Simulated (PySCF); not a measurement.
An unknown is described by computed data only.

Elements present: As, C, F and H. Monoisotopic mass: 123.9669 u.

| Item | Value |
| --- | --- |
| UV, strongest line | among the 10 lowest singlet transitions: S10 at 9.27 eV (134 nm, f = 0.244) [TDDFT wB97X-D/def2-SVPD] |
| NMR, other nuclei | isotropic shieldings of nuclei other than C and H, by class: 442 (1 F), 1787 (1 As) ppm [GIAO HF/pcSseg-2] |
| Triplet | lowest triplet excitation (Tamm–Dancoff): 5.65 eV [TDA wB97X-D/def2-SVPD] |
| Rotational structure | rotational constants A, B, C: 11.365, 2.124, 1.913 GHz [PBE0-D3(BJ)/def2-SVP] |
| XPS | C1s 290.9, C1s 293.2, F1s 692.5 eV [ΔSCF SCAN, pcX-2 on the ionised atom, pcseg-1 elsewhere, spin-free X2C] |
| 13C NMR | chemical shifts (computed TMS as zero) by class: 78.9 (1 C), 19.7 (1 C) ppm [GIAO HF/pcSseg-2] |

Gas-phase values; electronic properties from PySCF, density fitting. Levels stand in brackets. NMR shifts are as computed; neighbouring signals can stand in another order in a measured spectrum. The structure is a single PBE0-D3(BJ)/def2-SVP conformer in the gas phase; no vibrational or solvent corrections. Relativistic effects, spin–orbit coupling among them, are left out (core-ionisation runs apart) although an element past zinc is present. Each NMR value is the plain mean over a class of atoms that symmetry, rotation or inversion makes alike.

Task: Which formula fits the mass and the elements?

Result: C2H6AsF (calculated 123.9669). No other formula that holds each of these elements comes within 0.0003 u with a fitting electron parity and a possible valence count.

Task: Give a SMILES that accounts for the data.

Result: Numbering: `[F:1][CH2:2][CH2:3][AsH2:4]`. 2 carbons fall into 2 classes; from least to most shielded: sp3 C–F carbon [C2] (78.9 ppm), chain CH2 carbon [C3] (19.7 ppm). The other shieldings belong to: 442 ppm, alkyl fluorine [F1]; 1787 ppm, arsenic bonded to C and 2 H [As4]. The core levels belong to: C1s 290.9 eV, chain CH2 carbon [C3]; C1s 293.2 eV, sp3 C–F carbon [C2]; F1s 692.5 eV, alkyl fluorine [F1]. No core level of As was computed. The optimised geometry has point group C1 and is an asymmetric top. Structure: `FCC[AsH2]`. The assignments are read from this structure; whether some other isomer fits the data as well wasn't checked. NMR values of atoms bound to As lack the spin–orbit term that these neighbours bring.

The values belong to the conformer `[F:1][CH2:2][CH2:3][AsH2:4]`: F1–C2–C3–As4 60°, H–As4–C3–C2 -44°, H–As4–C3–C2 49°.

Cost: 4 timed runs behind this (inputs of 10 atoms) took 13 to 24 s of wall time each, on one thread (processor not recorded). Of these: HF/pcSseg-2 NMR shielding, 13 s; PBE0-D3(BJ)/def2-SVP geometry optimisation, 15 s; TDDFT wB97X-D/def2-SVPD, 24 s. Each time covers all that its run computed.
